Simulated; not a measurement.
Ligand exchange: SbH2Cl + Si(CH3)2(SiH3)Cl → SiH3(SbH2) + Si(CH3)2Cl2

Species: SbH2Cl `[Cl][SbH2]`, singlet; Si(CH3)2(SiH3)Cl, singlet; SiH3(SbH2), singlet; Si(CH3)2Cl2 (dichlorodimethylsilane), singlet. The partners trade Cl for SiH3: Sb–Cl and Si–SiH3 bonds give way to Sb–SiH3 and Si–Cl.

Shapes, held fixed at every level: PBE0-D4/def2-TZVP. Programs: an electronic-structure code. Electronic energies: no zero-point or thermal term.

| level | kind | ΔE (kJ/mol) | less CCSD(T)/def2-TZVPP |
| --- | --- | --- | --- |
| HF/def2-TZVPP | Hartree–Fock | -84.8 | +5.4 |
| PBE-D4/def2-TZVPP | GGA | -77.5 | +12.7 |
| B3LYP-D4/def2-TZVPP | global hybrid | -78.6 | +11.6 |
| wB97M-V/def2-TZVPP | range-separated hybrid | -90.3 | -0.1 |
| wB97X-V/def2-TZVPP | range-separated hybrid | -83.0 | +7.2 |
| MP2/def2-TZVPP | perturbation theory | -100.5 | -10.3 |
| CCSD(T)/def2-TZVPP | coupled cluster or CI | -90.2 | 0.0 |

The highest level, CCSD(T)/def2-TZVPP, gives ΔE = -90.2 kJ/mol; the levels span -100.5 to -77.5. The column of differences is taken from that level and isn't an error. No measured value is set beside it here. For atoms past krypton def2 sets carry core potentials with scalar relativity. Correlated rows may include outer-core shells of Sb, which these sets cover unevenly.

Time and hardware: 23 timed runs behind this (inputs of 4 to 14 atoms) took 0.95 s to 3.9 min of wall time each (median 6.5 s), on 2 to 4 threads of AMD EPYC 7R13 or Arm Neoverse V1 (where recorded), plus one NVIDIA H100 GPU for 5 of the runs. Some hosts and some GPUs were shared, and the program was a development build.
